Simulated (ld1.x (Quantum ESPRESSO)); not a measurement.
**Pseudopotential generation for cobalt (Co): ultrasoft, BP86, non-relativistic.**

The input file (ld1.x (Quantum ESPRESSO) 7.5):

```
&input
   title='Co', zed=27., rel=0, dft='BP', iswitch=3,
   config='[Ar] 3d6 4s0 4p0',
   nld=3, rlderiv=1.75, eminld=-12.0, emaxld=5.0, deld=0.04
 /
 &inputp
   pseudotype=3, tm=.true., lloc=-1, rcloc=1.50,
   nlcc=.true.,
   file_pseudopw='Co.UPF', file_wfcaegen='ae.wfc', file_wfcncgen='nc.wfc', file_beta='beta', file_chi='chi', file_wfcusgen='us.wfc'
 /
6
3S  1  0   2.00   0.00  1.25  1.35  0.0
4S  2  0   0.00   0.00  1.25  1.35  0.0
3P  2  1   6.00   0.00  1.20  1.55  0.0
4P  3  1   0.00   0.00  1.20  1.55  0.0
3D  3  2   6.00   0.00  1.50  1.60  0.0
3D  3  2   0.00   0.25  1.50  1.60  0.0
 &test
   configts(1)='3s2 3p6 3d6 4s0 4p0'
 /
```

Command:

```bash
ld1.x < Co.in > Co.out
```

Resulting log (shortened: banner, matrices, multipoles, cross overlaps and the repeated all-electron block are left out):

```
Program LD1 v.7.5
     --------------------------- All-electron run ----------------------------

     Co

     atomic number is 27.00
     dft =BP   lsd =0 sic =0 latt =0  beta=0.20 tr2=1.0E-14
     Exchange-correlation= BP
                           (   1   1   1   1   0   0   0)
     mesh =1193 r(mesh) =  99.89935 a.u. xmin = -7.00 dx = 0.01250
     1 Ry =  13.60569312 eV

     n l     nl                  e(Ry)          e(Ha)          e(eV)
     1 0     1S 1( 2.00)      -555.4726      -277.7363     -7557.5893
     2 0     2S 1( 2.00)       -67.8064       -33.9032      -922.5535
     2 1     2P 1( 6.00)       -59.2482       -29.6241      -806.1133
     3 0     3S 1( 2.00)       -10.1552        -5.0776      -138.1686
     3 1     3P 1( 6.00)        -7.5846        -3.7923      -103.1937
     3 2     3D 1( 6.00)        -3.3441        -1.6720       -45.4987
     4 0     4S 1( 0.00)        -2.3252        -1.1626       -31.6354
     4 1     4P 1( 0.00)        -1.7810        -0.8905       -24.2315

     final scf error:  8.3E-15 reached in  32 iterations

     Etot =   -2761.156407 Ry,   -1380.578203 Ha,  -37567.446736 eV

     Ekin =    2759.179404 Ry,    1379.589702 Ha,   37540.548244 eV
     Encl =   -6511.555085 Ry,   -3255.777542 Ha,  -88594.220234 eV
     Eh   =    1107.731919 Ry,     553.865959 Ha,   15071.460552 eV
     Exc  =    -116.512645 Ry,     -58.256323 Ha,   -1585.235297 eV

     normalization and overlap integrals

     s(1S/1S) =  1.000000  <r> =   0.0569  <r2> =    0.0043  r(max) =   0.0375
     s(2S/2S) =  1.000000  <r> =   0.2587  <r2> =    0.0789  r(max) =   0.2158
     s(2P/2P) =  1.000000  <r> =   0.2262  <r2> =    0.0628  r(max) =   0.1723
     s(3S/3S) =  1.000000  <r> =   0.7772  <r2> =    0.6962  r(max) =   0.6731
     s(3P/3P) =  1.000000  <r> =   0.8089  <r2> =    0.7688  r(max) =   0.6816
     s(3D/3D) =  1.000000  <r> =   0.9342  <r2> =    1.1006  r(max) =   0.6565
     s(4S/4S) =  1.000000  <r> =   2.1979  <r2> =    5.4602  r(max) =   1.9477
     s(4P/4P) =  1.000000  <r> =   2.5288  <r2> =    7.2678  r(max) =   2.2071

     ------------------------ End of All-electron run ------------------------

     --------------------- Generating US pseudopotential ---------------------

      Generating local potential from pseudized AE potential:
      Matching radius rcloc =   1.5000

      Local pseudo, rcloc= 1.498 Estimated cut-off energy=    10.26 Ry

      Computing core charge for nlcc:

       r > 0.37 : true rho core
       r < 0.37 : rho core = a sin(br)/r    a=  56.17  b=   7.10

      Integrated core pseudo-charge :   3.98

      Wfc   3S  rcut= 1.258  Using Troullier-Martins method
      Wfc-us  3S rcutus= 1.355  Estimated cut-off energy=    29.90 Ry

      Wfc   4S  rcut= 1.258  Using Troullier-Martins method
      Wfc-us  4S rcutus= 1.355  Estimated cut-off energy=    61.96 Ry

      Wfc   3P  rcut= 1.196  Using Troullier-Martins method
      Wfc-us  3P rcutus= 1.536  Estimated cut-off energy=    36.65 Ry

      Wfc   4P  rcut= 1.196  Using Troullier-Martins method
      Wfc-us  4P rcutus= 1.536  Estimated cut-off energy=    70.10 Ry

      Wfc   3D  rcut= 1.498  Using Troullier-Martins method
      Wfc-us  3D rcutus= 1.615  Estimated cut-off energy=    45.51 Ry

      Wfc   3D  rcut= 1.498  Using Troullier-Martins method
      Wfc-us  3D rcutus= 1.615  Estimated cut-off energy=    38.61 Ry

     ------------------- End of pseudopotential generation -------------------

     Computing logarithmic derivative in   1.75143

       Warning: n=2, l=0 expected 1 nodes, found 2
       Setting wfc to zero for this iteration
       (This warning will only be printed once per wavefunction)

     Computing logarithmic derivative in   1.75143
     Computing the partial wave expansion
     R is outside the sphere for l=    0 j= 0.00
     R is outside the sphere for l=    0 j= 0.00
     R is outside the sphere for l=    1 j= 0.00
     R is outside the sphere for l=    1 j= 0.00
     R is outside the sphere for l=    2 j= 0.00
     R is outside the sphere for l=    2 j= 0.00

     ---------------------- Testing the pseudopotential ----------------------

     Co

     atomic number is 27.00   valence charge is 17.00
     dft =BP   lsd =0 sic =0 latt =0  beta=0.20 tr2=1.0E-14
     mesh =1193 r(mesh) =  99.89935 xmin = -7.00 dx = 0.01250

     n l     nl             e AE (Ry)        e PS (Ry)    De AE-PS (Ry)
     1 0     3S   1( 2.00)      -10.15521      -10.15521        0.00000
     2 1     3P   1( 6.00)       -7.58460       -7.58460        0.00000
     3 2     3D   1( 6.00)       -3.34409       -3.34409        0.00000
     2 0     4S   1( 0.00)       -2.32516       -2.80628        0.48112  !
     3 1     4P   1( 0.00)       -1.78098       -1.55460       -0.22638  !

     eps = 1.6E-16  iter =  1

     Etot =   -2761.156407 Ry,   -1380.578203 Ha,  -37567.446736 eV
     Etotps =  -297.467891 Ry,    -148.733945 Ha,   -4047.256832 eV

     Ekin =      49.166630 Ry,      24.583315 Ha,     668.946082 eV
     Encl =    -523.082148 Ry,    -261.541074 Ha,   -7116.895179 eV
     Ehrt =     204.131994 Ry,     102.065997 Ha,    2777.357268 eV
     Ecxc =     -44.213797 Ry,     -22.106899 Ha,    -601.559358 eV
     (Ecc =     -15.086442 Ry,      -7.543221 Ha,    -205.261505 eV)
     Epseu=      16.529430 Ry,       8.264715 Ha,     224.894355 eV

     ---------------------- End of pseudopotential test ----------------------
```

A Bessel basis up to 400 Ry misses an occupied level by 1.71 Ry, so cutoffs and ghosts were not judged. Its overlap operator is not positive definite in a basis up to 400 Ry (lowest eigenvalue s -0.05), so the file is unfit for use: the generalised eigenproblem breaks down once the basis is large enough, and its test numbers describe a broken file.

Generation and configuration tests took about 3.3 s on one core of a shared server CPU.
